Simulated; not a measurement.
Reactions of `O=C[S][GaH2]`.

Isolated molecules relaxed with PBE0-D4/def2-TZVP; ΔE leaves out vibrations. CCSD(T)/CBS adds triple-zeta CCSD(T) − MP2 to the extrapolated MP2 energy (def2 sets, frozen cores). This one scheme is used for every species. For Ga outer-core shells are correlated without core-valence functions, which leaves a few kJ/mol of doubt a bond. Scalar relativity is left out up to krypton. One conformer a species, not always the lowest. Close contacts that the SMILES don't draw, and that count in the energies: Ga···Cl 2.76 Å in `ClC[SiH2][GaH2]`.

```json
{"reaction": "`O=C[S][GaH2]` + `N#CO` → `N#COC=O` + `[SH][GaH2]`", "CCSD/CBS(def2) (kJ/mol)": "-6", "MP2/CBS(def2) (kJ/mol)": "0", "CCSD(T)/CBS(def2) (kJ/mol)": "-3"}
{"reaction": "`O=C[S][GaH2]` + `CCC=O` → `O=[CH][GaH2]` + `CCSC=O`", "CCSD/CBS(def2) (kJ/mol)": "145", "MP2/CBS(def2) (kJ/mol)": "145", "CCSD(T)/CBS(def2) (kJ/mol)": "143"}
{"reaction": "`O=C[S][GaH2]` + `NC(F)S` → `NC(F)(S)C=O` + `[SH][GaH2]`", "CCSD/CBS(def2) (kJ/mol)": "-5", "MP2/CBS(def2) (kJ/mol)": "0", "CCSD(T)/CBS(def2) (kJ/mol)": "-2"}
{"reaction": "`O=C[S][GaH2]` + `[SiH3][SiH2]CCl` → `ClC[SiH2][GaH2]` + `O=CS[SiH3]`", "CCSD/CBS(def2) (kJ/mol)": "14", "MP2/CBS(def2) (kJ/mol)": "8", "CCSD(T)/CBS(def2) (kJ/mol)": "11"}
{"reaction": "`O=C[S][GaH2]` + `C=CCl` → `[Cl][GaH2]` + `C=CSC=O`", "CCSD/CBS(def2) (kJ/mol)": "-63", "MP2/CBS(def2) (kJ/mol)": "-65", "CCSD(T)/CBS(def2) (kJ/mol)": "-63"}
```

Largest T1 diagnostic: 0.017, for `O=[CH][GaH2]`.

Wall-clock times of runs on species here (4 to 11 atoms): PBE0-D4/def2-TZVP relaxation (15 runs), 2.7 to 47 s each; PBE0-D4/def2-TZVP vibrational analysis (13 runs), 6 s to 3.2 min each. They ran on 2 to 4 threads of various AMD EPYC, Arm Neoverse and Intel Xeon processors (where recorded). Some hosts were shared with other jobs. The program was a development build.
